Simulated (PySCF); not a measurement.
# Substituent chemical shifts

Parent skeleton `[CH2:1]=[C:2]([CH3:3])[C:4]([F:5])=[C:6]=[O:7]`; one hydrogen on atom 1 is replaced by X. Hydrogens on one atom are averaged.

PySCF calculation with shieldings: GIAO PBE0/pcSseg-1 and coordinates at the GFN2-xTB level; a single conformation, no solvent, one averaged value for each set of equivalent atoms, no relativistic terms.

Scale: 13C (σ = 186.93 ppm), 1H (σ = 31.72 ppm) vs TMS; 19F (σ = 170.95 ppm) vs CFCl3; 17O (σ = 336.08 ppm) against H2O (reference shieldings calculated alike).

Parent (X = H): C1 114.8, C2 135.8, C3 19.2, C4 130.7, F5 -308.5, C6 264.5, O7 612.0, H(C1) 5.30, H(C3) 1.73 ppm. Effects are Δδ = δ(X) − δ(H), positive for deshielding.

**Question.** Give Δδ (ppm) for X = CN, CH2F, ethynyl, Cl, CHO, OCH3.

**Answer.** 
```csv
X,SMILES,C1,C2,C3,C4,F5,C6,O7,H(C1),H(C3)
CN,C/C(=C\C#N)C(F)=C=O,-19.6,+16.4,-2.9,-1.0,+9.8,-14.8,-24.7,+0.10,+0.36
CH2F,C/C(=C\CF)C(F)=C=O,+13.7,-11.9,-6.1,+2.5,-4.7,+5.8,+15.6,+0.75,-0.28
ethynyl,C#C/C=C(/C)C(F)=C=O,-19.5,+14.7,+2.1,+10.1,-30.0,+7.8,+33.7,+0.12,+0.48
Cl,C/C(=C\Cl)C(F)=C=O,+2.4,-7.2,-6.7,+3.6,-7.3,+2.1,+10.3,+0.66,+0.10
CHO,C/C(=C\C=O)C(F)=C=O,+6.1,+16.5,+1.6,-0.6,+18.9,-14.9,-31.9,+1.11,+0.61
OCH3,CO/C=C(\C)C(F)=C=O,+27.5,-33.8,-10.1,+9.7,-23.3,+23.3,+52.9,+0.74,-0.14
```

**Question.** Which position responds most, and to which substituents?

**Answer.** O7: from -31.9 ppm with CHO to +52.9 ppm with OCH3.

Unscaled 19F shifts against computed CFCl3 carry errors that often reach 10 to 50 ppm. Unscaled 17O shifts of doubly bonded oxygen tend to come out too high, by tens of ppm or more. Experimental scales use liquid or dissolved standards, which lie at an offset from isolated H2O (liquid H2O: subtract about 36 ppm).

Time and hardware: 7 timed runs behind this (PBE0/pcSseg-1 NMR shielding; inputs of 12 to 16 atoms) took 20 to 41 s of wall time each (median 26 s), on one thread of Arm Neoverse V1 (where recorded). Some hosts were shared with other jobs.
